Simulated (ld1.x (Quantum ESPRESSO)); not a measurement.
Ni: PAW pseudisation with PBE, non-relativistic reference atom.

- Element: Ni (Z = 28)
- Generator: ld1.x (Quantum ESPRESSO) 7.5
- Type: PAW
- Functional: PBE
- Relativity: non-relativistic
- Frozen core: [Ne]
- Valence charge: 18
- Reference configuration: 3s2 3p6 3d8 4s2 4p0
- Partial waves: 3s (bound): rcut 1.02, rcutus 1.06 bohr; 4s (bound): rcut 1.02, rcutus 1.06 bohr; 3p (bound): rcut 1.28, rcutus 1.58 bohr; 4p (bound, empty): rcut 1.28, rcutus 1.58 bohr; 3d (bound): rcut 0.86, rcutus 1.22 bohr; 3d channel at 0.55 Ry: rcut 0.86, rcutus 1.22 bohr
- Local potential: all-electron potential smoothed inside 0.82 bohr (lloc = -1)
- Core correction: Bessel-smoothed model core inside 0.65 bohr
- Augmentation charge: BESSEL, radius 0.72 bohr

All-electron outer shells of the reference configuration (PBE, non-relativistic, ld1.x):

```csv
shell,level (eV),outermost node (bohr),outermost maximum (bohr)
2p,-840.49,–,0.17
3s,-108.05,0.30,0.65
3p,-70.71,0.27,0.65
3d,-9.22,–,0.63
4s,-5.52,0.93,2.27
4p,-1.26,1.01,3.17
```

(1) Is the overlap operator S = 1 + Σ q|β⟩⟨β| positive definite (Bessel basis up to 400 Ry)?

Results:

(1) No: its lowest eigenvalue is -81.801, in the s channel, so the generalised eigenproblem breaks down once the basis is large enough.

Test run stopped at test 1 of 7 (negative rho).

The ghost test of this file was not conclusive. Its overlap operator is not positive definite in a basis up to 400 Ry (lowest eigenvalue s -81.80, p -1.77), so the file is unfit for use: the generalised eigenproblem breaks down once the basis is large enough, and its test numbers describe a broken file.

Time and hardware: the calculation behind this took 0.87 s of wall time on one thread (processor not recorded).
